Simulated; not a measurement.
C2H9ClSi3, SMILES C[Si@@H]1C[SiH2][Si@@H]1Cl.

Coordinates come from a r2SCAN-D4/def2-SVP optimisation. The structure was generated by enumeration; whether it is a known compound was not checked.

Two levels are set side by side: PBE/def2-SVPD and CAM-B3LYP/def2-SVPD. Energy differences of separate SCF runs at the same geometry; the states with an electron removed or added have multiplicity 2 and 2. Differences are taken from unrounded values.

| quantity | CAM-B3LYP | PBE | PBE minus CAM-B3LYP |
|---|---|---|---|
| vertical ionisation energy (eV) | 8.89 | 8.55 | -0.34 |
| vertical singlet–triplet gap (eV) | 4.47 | 3.93 | -0.55 |
